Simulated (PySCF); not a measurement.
**What settings do to a single point of [Yb(ox)]+**

The sound run of [Yb(ox)]+ (singlet in the valence; each metal's 4f electrons, 13 of them, lie in its core potential, out of spins and levels) uses PySCF 2.14.0, RKS TPSS, Yb lcecp-1-SVP with ECP59, O def2-SVP, C def2-SVP; non-relativistic Hamiltonian with scalar-relativistic core potentials where named; density fitting; no spin-orbit coupling, grid (50, 194), threshold 1e-8 Eh and 55 cycles, at the relaxed geometry:

```xyz
7

Yb    0.0000    0.0000   -0.6964
O     1.2606    0.0000    0.8156
O    -1.2606    0.0000    0.8156
C     0.7896    0.0000    2.1356
C    -0.7896    0.0000    2.1356
O     1.4724    0.0000    3.1056
O    -1.4724    0.0000    3.1056
```

There Yb1 has a Mulliken charge of 1.43 e and the dipole about the centre of mass is 9.85 D. Each run below changes one thing and starts from free metal ions and neutral atoms unless it says otherwise; with 55 cycles, smearing, a level shift and second-order steps follow where DIIS fails, and their cycles count. Energy shifts count from the sound run. On f atoms grids over 110 angular points are at least (60, 302).

| change | outcome | cycles | energy shift (eV) | largest force component (eV/Å) | charge on Yb1 (e) | dipole about the centre of mass (D) |
| --- | --- | --- | --- | --- | --- | --- |
| C4 put 1.1 Å from Yb1, limit 96 cycles | not converged | 96 | – | – | – | – |
| grid (40, 110) | converged | 11 | 0.0286 | 0.16 | 1.43 | 9.85 |
| start from a density of up to 30 smeared cycles (not counted) | converged | 9 | 0.0000 | 0.00 | 1.43 | 9.85 |

Q: One further run converged with energy shift (eV) 1.53, largest force component (eV/Å) 7.97, charge on Yb1 (e) 1.32, dipole about the centre of mass (D) 8.97. Which change was it?
A. threshold 0.001
B. all coordinates × 0.94
C. cycle limit 5

A: B.

Q: And the other changes listed?

A: 
| change | outcome | cycles | energy shift (eV) | largest force component (eV/Å) | charge on Yb1 (e) | dipole about the centre of mass (D) |
| --- | --- | --- | --- | --- | --- | --- |
| threshold 0.001 | converged | 8 | 0.0005 | 0.05 | 1.44 | 9.94 |
| cycle limit 5 | not converged | 5 | – | – | – | – |

Forces carry noise of the integration grid, about 0.01 to 0.03 eV/Å.

No frequency check is given that shows the relaxed geometry to be a minimum. An lcecp potential fixes the number of 4f electrons, so in runs with it no electron can move into or out of that shell.

Timing: 8 timed runs behind this (inputs of 7 atoms; 2 unconverged or failed) lasted 2.6 s to 1.7 min of wall time each (median 6.9 s), on 2 threads of Intel Xeon 6975P-C (Granite Rapids). The hosts were shared with other jobs, which can slow a run.
